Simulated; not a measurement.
The numbers below are computed, except where a source is named.
Species: the radon ion Rn+. Configuration: [Hg] 6p5. Level of theory: scalar-relativistic Kohn-Sham, PBEsol, spin-unpolarised, spherical densities, point nucleus (a radial shooting solver on a logarithmic mesh with Libxc functionals).

Normalised radial functions P(r) = r R(r), r in bohr:

```
   r/bohr * 5s, o 5d, + 7s (the largest magnitude, 1.27, reaches the edge; | marks zero, & curves that meet)
 0.001307                             &  *
 0.001799                             o+  *
 0.002498                             o+  *
  0.00344                             o+   *
 0.004737                             o+   *
 0.006576                             o+   *
 0.009056                             o+   *
  0.01257                             &  *
  0.01731                             &o
  0.02384                         *  +|o
   0.0331                      *     +| o
  0.04558                     *      +|   o
  0.06327                          *  +      o
  0.08714                             |+    *  o
     0.12                             | +    o    *
   0.1666                             |&  *
   0.2294                 *   o     + |
   0.3159             *   o         + |
   0.4386                         o   |+  *
   0.6039                             |   +       o             *
   0.8384                             |+                     o   *
    1.155                         +   |             *      o
     1.59                        +    |  *        o
    2.207                             &   o
     3.04                             *o      +
    4.186                             &          +
    5.811                             &        +
    8.002                             &   +
    11.11                             &+
     15.3                             &
```

5s: eigenvalue -211.07 eV, 4 radial nodes at r = 0.0173, 0.0704, 0.182, 0.417 bohr, <r> = 0.768 bohr, 90 % of the charge inside 1.09 bohr. 5d: eigenvalue -55.621 eV, 2 radial nodes at r = 0.171, 0.480 bohr, <r> = 1.08 bohr, 90 % of the charge inside 1.59 bohr. 7s (empty): eigenvalue -5.607 eV, 6 radial nodes at r = 0.0173, 0.0701, 0.180, 0.400, 0.883, 2.19 bohr, <r> = 4.82 bohr, 90 % of the charge inside 6.95 bohr.

Run time: the run behind this took 0.2 s of wall time on one thread (processor not recorded).
